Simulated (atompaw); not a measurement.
Reading a pseudo-wave (Pa)

Columns: radius, all-electron u(r) and pseudo u(r) of the 6d shell (level -5.16 eV) of protactinium in the configuration [Xe] 4f14 5d10 5f2 6s2 6p6 6d1 7s1.5 7p0; LDA (PW92), scalar-relativistic, PAW (atompaw) scheme, atompaw 4.2.0.5.

```json
{"r (bohr)": "0.115", "all-electron": "-0.0971", "pseudo": "0.0003"}
{"r (bohr)": "0.231", "all-electron": "0.1498", "pseudo": "0.0024"}
{"r (bohr)": "0.346", "all-electron": "0.1209", "pseudo": "0.0078"}
{"r (bohr)": "0.462", "all-electron": "-0.0664", "pseudo": "0.0181"}
{"r (bohr)": "0.577", "all-electron": "-0.2172", "pseudo": "0.0343"}
{"r (bohr)": "0.692", "all-electron": "-0.2746", "pseudo": "0.0570"}
{"r (bohr)": "0.808", "all-electron": "-0.2488", "pseudo": "0.0868"}
{"r (bohr)": "0.923", "all-electron": "-0.1695", "pseudo": "0.1230"}
{"r (bohr)": "1.038", "all-electron": "-0.0635", "pseudo": "0.1651"}
{"r (bohr)": "1.154", "all-electron": "0.0514", "pseudo": "0.2126"}
{"r (bohr)": "1.269", "all-electron": "0.1612", "pseudo": "0.2631"}
{"r (bohr)": "1.385", "all-electron": "0.2615", "pseudo": "0.3158"}
{"r (bohr)": "1.500", "all-electron": "0.3477", "pseudo": "0.3681"}
{"r (bohr)": "1.615", "all-electron": "0.4197", "pseudo": "0.4184"}
{"r (bohr)": "1.731", "all-electron": "0.4786", "pseudo": "0.4654"}
{"r (bohr)": "1.846", "all-electron": "0.5244", "pseudo": "0.5069"}
{"r (bohr)": "1.962", "all-electron": "0.5593", "pseudo": "0.5423"}
{"r (bohr)": "2.077", "all-electron": "0.5841", "pseudo": "0.5703"}
{"r (bohr)": "2.192", "all-electron": "0.6007", "pseudo": "0.5909"}
{"r (bohr)": "2.308", "all-electron": "0.6103", "pseudo": "0.6043"}
{"r (bohr)": "2.423", "all-electron": "0.6140", "pseudo": "0.6108"}
{"r (bohr)": "2.538", "all-electron": "0.6129", "pseudo": "0.6116"}
{"r (bohr)": "2.654", "all-electron": "0.6078", "pseudo": "0.6074"}
{"r (bohr)": "2.769", "all-electron": "0.5996", "pseudo": "0.5995"}
{"r (bohr)": "2.885", "all-electron": "0.5887", "pseudo": "0.5887"}
{"r (bohr)": "3.000", "all-electron": "0.5759", "pseudo": "0.5759"}
```

How many radial nodes do the two functions have?

The all-electron 6d function has n − l − 1 = 3; the pseudo-wave has 0, since the states of the same l below it are removed with the core.

Is the pseudo-wave norm-conserving?

No, it belongs to a PAW set: the norm inside the radius is not constrained, and the difference is carried by the augmentation charge.

Timing: the atompaw run behind this took 22 s on one thread (processor not recorded).
